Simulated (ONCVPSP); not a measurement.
## Hardness and transferability of assorted potentials

Generated with ld1.x 7.5 (TM, RRKJ, ultrasoft, PAW), atompaw 4.2 or ONCVPSP 4.0.1. The cutoff is in Ry: for ld1.x and atompaw files where the sum of valence levels is converged to 10 mRy in a Bessel basis, for ONCV files where the hardest occupied wave has 1 mHa per electron of residual kinetic energy. The error is the largest all-electron minus pseudo excitation energy over each file’s own four to seven test configurations (ionisations up to +4, promotions, holes and added fractions of an electron), all of which were solved. The labels leave out finer settings (local radius, basis sizes, second energies), which also bear on the numbers. Spin-polarised tests are not counted. The rows are a selection from randomly drawn settings: files with unsolved tests, undetermined cutoffs or missed reference levels are left out.

A true bound ghost makes a file unfit for plane-wave use even where its test errors are small: the radial tests pick states by their node count and pass the ghost by.

```tsv
element	potential	cutoff (Ry)	largest error (meV)	bound ghosts
F	ONCV, PBE, scalar-relativistic, rc 0.75/1.65/1.30 (spd), local smoothed, core correction yes, reference 2s2 2p5, qcut 10/8.3/6.3, projectors 2/1/2	93	+1758	none
Nb	ONCV, LDA (Perdew-Wang 92), scalar-relativistic, rc 1.75/1.25/2.50 (spd), local smoothed, core correction yes, reference 4s2 4p6 4d4, qcut 7.9/7/6, projectors 2/2/2	47	+32	none
Pd	ONCV, PBE, scalar-relativistic, rc 1.40/1.40/1.20 (spd), local smoothed, core correction yes, reference 4s2 4p6 4d9.5, qcut 7.8/9.9/8.9, projectors 2/2/2	64	-1.9	none
Sn	ONCV, PBEsol, scalar-relativistic, rc 1.60/1.75/2.02 (spd), local smoothed, core correction no, reference 4s2 4p6 4d10 5s2 5p2, qcut 7.5/9.9/9.6, projectors 3/2/2	58	-16	none
Cs	ONCV, LDA (Perdew-Wang 92), fully relativistic, rc 4.00/2.05/3.05 (spd), local smoothed, core correction no, reference 5p6 6s1, qcut 1.3/3.3/3.4, projectors 2/2/2	27	-46	none
Hg	ONCV, PBE, scalar-relativistic, rc 1.15/1.75/1.60 (spd), local smoothed, core correction no, reference 5s2 5p6 5d10 6s2, qcut 8.2/9.7/10.4, projectors 2/2/2	62	-18	none
Md	ONCV, PBE, fully relativistic, rc 2.10/1.70/2.20/1.05 (spdf), local smoothed, core correction no, reference 5f13 6s2 6p6 7s2, qcut 5.6/5.4/4.9/10.2, projectors 2/2/1/2	348	-25	s, p3/2, d5/2, p1/2, d3/2
No	ONCV, LDA (Perdew-Wang 92), fully relativistic, rc 1.80/2.60/2.40 (spd), local smoothed, core correction yes, reference 6s2 6p6 7s1, qcut 7.4/5.2/4.5, projectors 2/1/2	38	-710	none
```

Q: Fill in the row for Rh: ONCV, PBE, fully relativistic, rc 1.65/1.05/1.55/1.25 (spdf), local smoothed, core correction no, reference 4s2 4p6 4d8 5s1, qcut 8.9/7.7/9.6/9.4, projectors 3/2/2/2.

A: cutoff 203 Ry, largest error +40 meV, bound ghosts: s.

Timing: 9 timed runs behind this took 2.8 to 12 s of wall time each (median 6.5 s), on one thread (processor not recorded).
